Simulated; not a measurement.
Po VI, configuration [Xe] 4f14 5d10 6s1.

All-electron calculation, scalar-relativistic Kohn-Sham, PBE, spin-unpolarised, spherical densities, point nucleus. Program: a radial shooting solver on a logarithmic mesh with Libxc functionals.

Energy parts (eV):
part                       energy
total                  -603748.57
kinetic                 687654.89
electron-nucleus      -1507009.94
Hartree                 226522.74
exchange-correlation    -10916.27

Orbitals (lengths in bohr, moments of r in powers of bohr; <r^-3> diverges for s and p1/2; r(max) is where P^2 peaks):
orbital  occ.  eigenvalue (eV)   <1/r>  <r^-3>    r(max)      <r>
1s          2        -93346.51   105.4       -  0.009470  0.01553
2s          2        -16892.48   24.76       -   0.05522  0.06535
2p          6        -14412.71   21.54   32590   0.04622  0.05968
3s          2        -4141.712   9.170       -    0.1558   0.1687
3p          6        -3435.995   8.241    7631    0.1565   0.1711
3d         10        -2739.495   7.718   911.3    0.1275   0.1551
4s          2        -1005.637   3.961       -    0.3494   0.3700
4p          6        -774.5237   3.546    1903    0.3697   0.3953
4d         10        -514.1346   3.193   202.4    0.3748   0.4142
4f         14        -228.3088   2.815   42.15    0.3346   0.4288
5s          2        -226.6799   1.695       -    0.7526   0.8084
5p          6        -160.8065   1.458   377.0    0.8390   0.9179
5d         10         -87.0874   1.141   28.65    0.9928    1.144
6s          1         -65.5924  0.7059       -     1.692    1.834

The highest occupied level is 6s at -65.592 eV. The density falls to 0.001 e/bohr^3 at r = 3.04 bohr. For comparison, the ionisation energy in NIST's Atomic Spectra Database is 69 eV (theoretical). In exact Kohn-Sham theory the highest level is minus the ionisation energy, but local and semilocal functionals leave it too shallow, through self-interaction and a potential that decays too fast; potentials with the right tail come closer.

Beside tabulated values, note that spin-unpolarised runs miss the spin-polarisation part of the exchange energy of open shells, and scalar-relativistic runs lack spin-orbit coupling.

The calculation behind this took 0.21 s of wall time on one thread (processor not recorded).
